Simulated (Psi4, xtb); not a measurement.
Intermolecular potential of CrO3 ··· CO (SMILES [O]=[Cr](=[O])=[O] and [C-]#[O+]). Monomers: optimised at B3LYP-D3(BJ) (def2-TZVP), held rigid. Orientation: lowest of the rigid-body minima from ten starts at GFN2-xTB (searched outside a hard wall at short contacts). R is the distance of the centres of mass, along which the second monomer moves. The shortest distances reach bonding range, where SAPT0 and rigid monomers are unreliable. The table gives interaction energies.

```json
[
 {"R / Å": "2.67", "A": "-100.31", "B": "-258.84", "C": "-91.67"},
 {"R / Å": "2.88", "A": "-105.88", "B": "-243.76", "C": "-101.00"},
 {"R / Å": "3.05", "A": "-92.39", "B": "-222.77", "C": "-89.90"},
 {"R / Å": "3.40", "A": "-58.97", "B": "-178.19", "C": "-60.75"},
 {"R / Å": "3.65", "A": "-41.03", "B": "-150.44", "C": "-43.73"},
 {"R / Å": "4.20", "A": "-18.63", "B": "-96.52", "C": "-21.17"},
 {"R / Å": "4.86", "A": "-7.92", "B": "-52.95", "C": "-9.22"},
 {"R / Å": "5.87", "A": "-2.76", "B": "-28.15", "C": "-3.13"},
 {"R / Å": "7.14", "A": "-1.04", "B": "-23.92", "C": "-1.13"}
]
```

Energies in kJ/mol.

Problem. Match the curves with the methods Psi4 with B3LYP-D3(BJ)/def2-TZVP, counterpoise-corrected; xtb with GFN1-xTB; PBE/def2-TZVP, counterpoise-corrected (Psi4 1.11).

Solution. A is PBE/def2-TZVP; B is GFN1-xTB; C is B3LYP-D3(BJ)/def2-TZVP.
